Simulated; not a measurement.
All-electron atom: neutral zirconium in [Kr] 4d2 5s2 (the NIST ground configuration).

Calculated with a radial shooting solver on a logarithmic mesh with Libxc functionals: scalar-relativistic Kohn-Sham, r2SCAN, spin-polarised, spherical densities, finite nucleus; open shells are filled with parallel spins first (spin-orbit coupling, left out, can overturn this in heavy ions); meta-GGA in the generalised Kohn-Sham scheme; Fermi nuclear charge, rms radius 4.2694 fm.

Energy parts (eV):
| part | energy |
|---|---|
| total | -97935.423 |
| kinetic | 100700.826 |
| electron-nucleus | -235798.593 |
| Hartree | 40273.908 |
| exchange-correlation | -3111.565 |

Orbitals (lengths in bohr, moments of r in powers of bohr; <r^-3> diverges for s and p1/2; r(max) is where P^2 peaks; r(90%) holds 90 % of the orbital's charge):
orbital  occ.  eigenvalue (eV)     <r^2>   r(max)  r(90%)  <r^-3>
1s down     1        -17866.04  0.001854  0.02414  0.0664       -
1s up       1        -17866.03  0.001854  0.02414  0.0664       -
2s up       1        -2487.100   0.03113   0.1369   0.251       -
2s down     1        -2486.890   0.03113   0.1369   0.251       -
2p up       3        -2215.435   0.02456   0.1095   0.231    2154
2p down     3        -2215.289   0.02455   0.1095   0.231    2154
3s up       1        -412.8062    0.2398   0.4075   0.676       -
3s down     1        -412.7261    0.2398   0.4075   0.676       -
3p up       3        -323.3868    0.2481   0.4019   0.698   347.1
3p down     3        -323.2869    0.2481   0.4020   0.698   346.9
3d up       5        -177.1597    0.2478   0.3485   0.727   44.94
3d down     5        -176.9778    0.2477   0.3486   0.727   44.93
4s up       1         -56.6611     1.690    1.081    1.78       -
4s down     1         -55.5020     1.666    1.077    1.77       -
4p up       3         -34.0555     2.174    1.183    2.05   43.92
4p down     3         -32.6390     2.133    1.176    2.02   45.12
5s up       1          -4.8647     15.03    3.115    5.36       -
4d up       2          -4.1686     6.278    1.594    3.71   2.452
5s down     1          -4.1106     17.88    3.308    5.89       -
4d down     0          -2.4940     7.744    1.571    4.24   2.311

The highest occupied level is 5s down at -4.111 eV. The density falls to 0.001 e/bohr^3 at r = 5.11 bohr. Summed over all electrons, <r^2> = 66.41 bohr^2, which gives a Langevin (diamagnetic) susceptibility term of -52.6 x 10^-6 cm^3/mol. Spin moment in Bohr magnetons: 2.

Cost: the calculation behind this took 0.21 s of wall time on one thread (processor not recorded).
